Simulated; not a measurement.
Results of a calculation; reference values are marked as such.
Np9+, 84 electrons, occupied as [Hg] 5f1 6p3. Code: a radial shooting solver on a logarithmic mesh with Libxc functionals. Model: scalar-relativistic Kohn-Sham, LDA (Slater exchange, VWN5 correlation), spin-polarised, spherical densities, finite nucleus; open shells are filled with parallel spins first (spin-orbit coupling, left out, can overturn this in heavy ions); Fermi nuclear charge, rms radius 5.7436 fm.

Radial electron density D(r) = 4 pi r^2 rho(r):

r (bohr),D(r) (e/bohr),spin D(r)
0.001106,26.47,-0.000139
0.001277,31.70,-0.000152
0.001475,37.75,-0.000160
0.001703,44.69,-0.000154
0.001967,52.55,-0.000126
0.002272,61.31,-0.0000598
0.002624,70.87,0.0000692
0.00303,81.09,0.000298
0.0035,91.68,0.000682
0.004042,102.3,0.00131
0.004668,112.3,0.00229
0.00539,121.2,0.00380
0.006225,128.3,0.00608
0.00719,133.0,0.00945
0.008303,134.7,0.0143
0.009589,133.6,0.0211
0.01107,129.9,0.0304
0.01279,124.8,0.0425
0.01477,120.2,0.0576
0.01706,118.2,0.0752
0.0197,121.1,0.0937
0.02275,129.9,0.111
0.02628,144.2,0.121
0.03035,161.1,0.121
0.03505,175.9,0.105
0.04047,183.2,0.0729
0.04674,180.0,0.0325
0.05398,167.8,-0.000263
0.06234,153.2,-0.00280
0.072,145.3,0.0424
0.08315,149.8,0.131
0.09603,163.8,0.229
0.1109,175.6,0.281
0.1281,172.5,0.257
0.1479,151.6,0.200
0.1708,124.6,0.215
0.1973,109.1,0.376
0.2278,112.6,0.608
0.2631,124.5,0.691
0.3039,126.1,0.477
0.3509,108.6,0.125
0.4053,80.22,0.0353
0.4681,56.36,0.433
0.5406,44.55,1.05
0.6243,40.67,1.34
0.721,36.84,1.15
0.8327,29.79,0.974
0.9616,21.54,1.43
1.111,14.86,2.52
1.283,10.34,3.49
1.481,7.029,3.58
1.711,4.253,2.73
1.976,2.097,1.54
2.282,0.7917,0.635
2.635,0.2179,0.186
3.043,0.04181,0.0374
3.514,0.005330,0.00494
4.059,0.0004272,0.000406

D(r) has 4 maxima, at r = 0.00844, 0.0418, 0.116, 0.287 bohr, and minima at 0.0169, 0.0737, 0.205 bohr, inside which lie 1.83, 10.85, 30.11 electrons.

Run time: the calculation behind this needed 0.32 s (wall time) on one thread (processor not recorded).
